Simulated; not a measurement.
Polarisabilities and homonuclear dispersion coefficients (atomic units). Method: scalar-relativistic Kohn-Sham, LB94 model potential, spin-unpolarised, spherical densities, finite nucleus; Fermi nuclear charge, rms radius of each element as measured or else 0.836 A^(1/3) + 0.57 fm; computed with a radial shooting solver on a logarithmic mesh with Libxc functionals. Response by self-consistent Sternheimer equations with the Hartree and adiabatic LDA kernel, the relativistic mass of each level held fixed and spin-orbit coupling left out. For heavy and open-shell atoms this level of theory can miss by tens of per cent. "Uncoupled" leaves out the induced potential. Quadrupole and octupole values are given only where no p, d or f shell is open.

| species | configuration | alpha1 (bohr^3) | alpha1, uncoupled | alpha2 (bohr^5) | alpha3 (bohr^7) | C6 | C8 | recommended alpha1 |
|---|---|---|---|---|---|---|---|---|
| Pt | [Xe] 4f14 5d9 6s1 | 30.23 | 58.06 | - | - | 277.1 | - | 48 +/- 4 |
| Be+ | [He] 2s1 | 19.91 | 27.09 | 58.79 | 512.0 | 47.84 | 1056 | - |
| Po+ | [Hg] 6p3 | 23.77 | 38.03 | - | - | - | - | - |
| Fe+ | [Ar] 3d6 4s1 | 19.55 | 28.81 | - | - | 88.67 | - | - |
| Am+ | [Rn] 5f7 7s1 | 43.89 | 85.51 | - | - | - | - | - |
| La | [Xe] 5d1 6s2 | 150.7 | 288.2 | - | - | 2444 | - | 215 +/- 20 |
| Ge | [Ar] 3d10 4s2 4p2 | 36.40 | 52.16 | - | - | 290.5 | - | 40 +/- 1 |

Recommended values: Schwerdtfeger and Nagle, table of static dipole polarisabilities (2023 update), measured or computed.

Beside tabulated values, note that spin-unpolarised runs miss the spin-polarisation part of the exchange energy of open shells.

Run times: 7 timed runs behind this took 0.07 to 0.94 s of wall time each (median 0.64 s), on one thread (processor not recorded).
